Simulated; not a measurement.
Polarisability of the lawrencium ion Lr+, [Rn] 5f14 7s2, at imaginary frequency. All-electron calculation, scalar-relativistic Kohn-Sham, LDA (Slater exchange, VWN5 correlation), spin-polarised, spherical densities, finite nucleus; Fermi nuclear charge, rms radius 5.95 fm (estimated from 0.836 A^(1/3) + 0.57 fm). Program: a radial shooting solver on a logarithmic mesh with Libxc functionals. Response by self-consistent Sternheimer equations with the Hartree and adiabatic LDA kernel, the relativistic mass of each level held fixed and spin-orbit coupling left out.

w (hartree),alpha1(iw) (bohr^3),alpha2(iw) (bohr^5)
0.00266,45.86,640.0
0.0143,45.71,635.7
0.0360,44.94,612.6
0.0697,42.61,551.1
0.118,37.76,448.8
0.186,30.41,333.8
0.280,22.24,233.1
0.413,15.23,154.0
0.605,10.18,95.62
0.892,6.763,55.64
1.35,4.398,30.29
2.12,2.663,15.12
3.59,1.394,6.510
6.94,0.5514,2.129
17.5,0.1243,0.3965

Static values: alpha1 = 45.86 bohr^3 (6.796 angstrom^3; uncoupled 79.45), alpha2 = 640.2 bohr^5, alpha3 = 6277 bohr^7. C6 = 466.7, C8 = 26770, triple-dipole C9 = 14670 atomic units. One-pole (London) frequency 4 C6 / (3 alpha1^2) = 0.296 hartree, against 0.432 for minus the highest occupied eigenvalue.

Run time: the calculation behind this took 4.1 s (wall time) on one thread (processor not recorded).
